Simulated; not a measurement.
Compare A (`N=C(F)[SiH3]`) with its isomer B (`F/C=N/[SiH3]`).

Program: an electronic-structure code. Geometries: PBE0-D4/def2-TZVP. ΔE: electronic, gas phase. CBS: MP2 limit from def2 TZ/QZ plus the TZ coupled-cluster correction, frozen cores. DFT in def2-TZVPP. B3LYP here is the variant with VWN-RPA as its local correlation; programs differ in this. One conformer a species, not always the lowest.

Problem. Which is lower in electronic energy at CCSD(T)/CBS, and by how much? (Estimate.)

Solution. Computed: B, by 13.4 kcal/mol.

Problem. Give E(B) − E(A) in kcal/mol with CCSD(T)/def2-SVP, ωB97M-V, CCSD(T)/def2-TZVPP, B3LYP-D4, B2PLYP, CCSD/def2-TZVPP, B3LYP. (Best estimate.)

Solution. The program gave: CCSD(T)/def2-SVP -12.9, ωB97M-V -13.5, CCSD(T)/def2-TZVPP -13.7, B3LYP-D4 -13.9, B2PLYP -14.4, CCSD/def2-TZVPP -14.1, B3LYP -14.0. None reverses the order clearly.

Problem. Does the order hold for the free energy at 298.15 K (harmonic terms from PBE0-D4)? (Estimate.)

Solution. The program gave: Yes: G(B) − G(A) = -13.2 kcal/mol, for one conformer each.

Largest T1 diagnostic: 0.014.

From PBE to PBE0 (25 % exact exchange), in def2-TZVPP and without D4, E(B) − E(A) moves by −1.2 kcal/mol. In def2-TZVPP, CCSD(T) changes the Hartree–Fock value by +3.2 kcal/mol (the triples alone add +0.4 kcal/mol) and MP2 changes it by +1.7 kcal/mol.

Wall-clock times of runs on species here (8 atoms): CCSD(T)/def2-SVP single point (2 runs), 1.9 s each; B3LYP-D4/def2-TZVPP single point (2 runs), 2.4 to 2.8 s each; PBE0-D4/def2-TZVP relaxation (2 runs), 17 to 19 s each; PBE0-D4/def2-TZVP vibrational analysis (2 runs), 64 to 77 s each. They ran on 2 threads of AMD EPYC 9R14 or Arm Neoverse V2. The hosts were shared with other jobs. The program was a development build.
